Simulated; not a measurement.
Results of a calculation; reference values are marked as such.
Ra LXXXIV, configuration [He] 2s2 2p1 (the NIST ground configuration). Code: a radial shooting solver on a logarithmic mesh with Libxc functionals. Model: Dirac Kohn-Sham, BLYP, spin-unpolarised, spherical densities, finite nucleus; open shells fill j = l - 1/2 first; Fermi nuclear charge, rms radius 5.7211 fm.

Radial electron density D(r) = 4 pi r^2 rho(r):

r (bohr),D(r) (e/bohr)
0.0009966,17.34
0.001198,22.22
0.001452,28.55
0.001745,35.97
0.002097,44.82
0.002521,55.13
0.003055,67.29
0.003672,79.91
0.004413,92.78
0.005348,105.3
0.006428,115.0
0.007726,120.8
0.009362,120.9
0.01125,114.5
0.01353,102.1
0.01626,85.72
0.0197,68.30
0.02368,55.63
0.02846,49.77
0.03449,50.41
0.04146,53.26
0.04983,52.55
0.06038,44.36
0.07258,30.85
0.08724,16.90
0.1049,6.986
0.1271,1.945
0.1527,0.3805
0.1836,0.04642

D(r) has 2 maxima, at r = 0.00857, 0.0446 bohr, and minima at 0.0303 bohr, inside which lie 2.35 electrons.

The calculation behind this took 0.03 s of wall time on one thread (processor not recorded).
